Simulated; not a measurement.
The multiplicity was assumed; other spin states weren't computed. The geometry has D3h symmetry (within 0.05 Å) and had no frequency check at the DFT level, so a distortion to lower symmetry isn't ruled out.

Species: Al3N3 cluster started as a six-membered ring (charge 0, multiplicity 1), formula Al3N3.

**Question.** How many basis functions does frozen-core CCSD(T)/def2-TZVPP // PBE0-D3(BJ)/def2-SVP use, how many core orbitals are frozen, and how many electrons are correlated?

**Answer.** 219 basis functions and 18 frozen orbitals, which leaves 24 correlated electrons. Core time is of the order of minutes.
